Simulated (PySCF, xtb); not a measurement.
## C2H2AlN: 4 structures ranked

4 gas-phase structures of C2H2AlN, found in a search over its isomers (lower ones may exist). Each was relaxed with GFN2-xTB; where two conformers were screened, the lower at r2SCAN-D4/def2-SVP is listed:

A. a singlet given by its coordinates
B. `C#C[NH][Al]`, a singlet
C. `N=C=[CH][Al]`, a singlet
D. `C=C=[N][Al]`, a singlet

A (Å):

```yaml
atoms:
  - { symbol: C, position_ang: [-0.9594, -1.8087, 0.4918] }
  - { symbol: C, position_ang: [0.2056, -1.6114, 1.1965] }
  - { symbol: Al, position_ang: [-1.3393, 0.0996, 1.4507] }
  - { symbol: N, position_ang: [-2.0297, -1.3267, 0.2438] }
  - { symbol: H, position_ang: [0.3934, -2.3352, 1.9877] }
  - { symbol: H, position_ang: [1.0963, -1.4821, 0.5837] }
```

Close contacts (Å): C1–C2 1.38, C1–Al3 2.17, C1–N4 1.20, C2–Al3 2.32, Al3–N4 1.99, C2–H5 1.09, C2–H6 1.09.

Problem. Estimate their order in r2SCAN-D4/def2-SVP energy at these geometries, lowest first.

Solution. Calculated order at r2SCAN-D4/def2-SVP: D (0.000), A (0.343), C (0.944), B (1.125) eV.

Energies above the lowest of each column, in eV; the last columns are at PBE0-D3(BJ)/def2-SVP geometries and were run for some of them only (a dash: not run or not comparable):

```tsv
structure	GFN2-xTB	HF/STO-3G	r2SCAN-D4/def2-SVP	PBE0-D3(BJ)/def2-SVP	CCSD(T)/def2-SVP + ΔMP2/def2-TZVPP
D	0.000	0.000	0.000	0.000	0.000
A	0.772	0.227	0.343	0.277	0.118
C	1.439	1.567	0.944	–	–
B	0.838	0.536	1.125	–	–
```

Every level run on D puts it lowest or level with the lowest. Frequencies (GFN2-xTB) were run for A, D alone. ΔMP2 is the change of the MP2 energy from the smaller to the larger basis.

Over these structures GFN2-xTB departs from r2SCAN-D4/def2-SVP by 0.303 eV on average once a common shift is removed. The r2SCAN-D4/def2-SVP energy: about 4.7 s on a shared host (PySCF 2.14.0).

Hardware used for the timed runs behind this: 2 threads of Intel Xeon at 2.7 GHz. The machines were shared with other jobs.
